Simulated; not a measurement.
Results of a calculation; reference values are marked as such.
All-electron atom: the protactinium ion Pa46+ in [Kr] 4d9.

Level of theory: non-relativistic Kohn-Sham, PBE, spin-polarised, spherical densities, point nucleus; open shells are filled with parallel spins first (spin-orbit coupling, left out, can overturn this in heavy ions); relativity is left out, which matters for an element this heavy (a radial shooting solver on a logarithmic mesh with Libxc functionals).

Energy parts (hartree):
total: -23626.7331
kinetic: 23624.0514
electron-nucleus: -52275.8039
Hartree: 5364.6077
exchange-correlation: -339.5883

Orbitals (lengths in bohr, moments of r in powers of bohr):
\begin{tabular}{lrrr}
orbital & occ. & eigenvalue (hartree) & <r^2> \\ \hline
1s up & 1 & -3686.108 & 0.0003689 \\
1s down & 1 & -3686.107 & 0.0003689 \\
2s up & 1 & -701.9797 & 0.005670 \\
2s down & 1 & -701.9224 & 0.005670 \\
2p up & 3 & -681.3809 & 0.004165 \\
2p down & 3 & -681.3367 & 0.004165 \\
3s up & 1 & -232.4826 & 0.03349 \\
3s down & 1 & -232.4531 & 0.03348 \\
3p up & 3 & -222.7232 & 0.03052 \\
3p down & 3 & -222.6945 & 0.03051 \\
3d up & 5 & -204.6529 & 0.02308 \\
3d down & 5 & -204.6109 & 0.02307 \\
4s up & 1 & -105.6607 & 0.1308 \\
4s down & 1 & -105.5606 & 0.1309 \\
4p up & 3 & -101.1747 & 0.1286 \\
4p down & 3 & -101.0729 & 0.1286 \\
4d up & 5 & -93.08169 & 0.1208 \\
4d down & 4 & -92.97591 & 0.1209 \\
\end{tabular}

The highest occupied level is 4d down at -2530.0 eV. The density falls to 0.001 e/bohr^3 at r = 0.93 bohr. The electron density at the nucleus is 5.438e+05 e/bohr^3. Virial ratio -V/T = 2.00011.

The calculation behind this took 0.15 s (wall time) on one thread (processor not recorded).
